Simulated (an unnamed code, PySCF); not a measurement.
Molecule: NH$_{4}$, net charge 0, doublet state. 
Geometry from a B3LYP-D3(BJ)/def2-TZVP (unnamed code) optimisation:
```
N
H 1 1.0127
H 1 1.0127 2 108.29
H 1 1.0127 2 108.29 3 -117.21
H 3 2.3974 1 87.35 2 -58.60
```
Charge 0, spin multiplicity 2.

Wanted: vertical ionisation energy (to the triplet state of charge +1; each state is the SCF solution reached for its spin; the molecule has degenerate orbitals, so one determinant may break the symmetry), in eV. Valence correlation only, unless marked. Open shells are spin-unrestricted. No spin-orbit coupling. Non-relativistic. CBS marks a two-point X^-3 extrapolation of the correlation energy; Hartree-Fock from the larger set.

```
level               program  vertical ionisation energy (eV)
------------------  -------  -------------------------------
HF/def2-TZVPPD      unnamed                             9.22
SVWN5/def2-TZVPD    unnamed                            11.25
r2SCAN/def2-TZVPD   unnamed                            10.73
B3LYP/def2-TZVPD    unnamed                            10.93
BHLYP/def2-TZVPD    unnamed                            10.59
M06-2X/def2-TZVPD     PySCF                            10.88
wB97M-V/def2-TZVPD  unnamed                            10.84
```

Question: Predict the CCSD(T)/CBS(def2-TZVPPD,def2-QZVPPD) result (unnamed code).

Answer: 10.85 eV, so wB97M-V/def2-TZVPD differs from it by -0.01 eV.
